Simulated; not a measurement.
The numbers below are computed, except where a source is named.
Ionisation of neutral polonium, [Hg] 6p4, to [Hg] 6p3 as the strength of local exchange is varied. Code: a radial shooting solver on a logarithmic mesh with Libxc functionals. Model: scalar-relativistic Kohn-Sham, Slater X-alpha exchange (alpha = 2/3 is LDA exchange), no correlation, spin-polarised, spherical densities, point nucleus; open shells are filled with parallel spins first (spin-orbit coupling, left out, can overturn this in heavy ions).

alpha  E(Po) (hartree)  exchange (hartree)  IE (eV)  -e of the level emptied (eV)  <r> of it (bohr)
0.568      -22115.3327           -324.8208    6.439                    3.334 (6p)             2.989
0.61       -22139.5200           -349.2320    6.704                    3.579 (6p)             2.951
0.616      -22142.9776           -352.7237    6.742                    3.614 (6p)             2.945
0.667      -22172.3893           -382.4478    7.074                    3.924 (6p)             2.900
0.715      -22200.1075           -410.4959    7.395                    4.226 (6p)             2.860

NIST Atomic Spectra Database: 8.418 eV (measured). The central value is not met in this range of alpha. Open shells are spherical and high-spin; term and fine-structure splittings are not resolved. Spin-orbit splitting is averaged out at the scalar-relativistic level.

Time and hardware: 10 timed runs behind this took 0.33 to 0.35 s of wall time each (median 0.34 s), on one thread (processor not recorded).
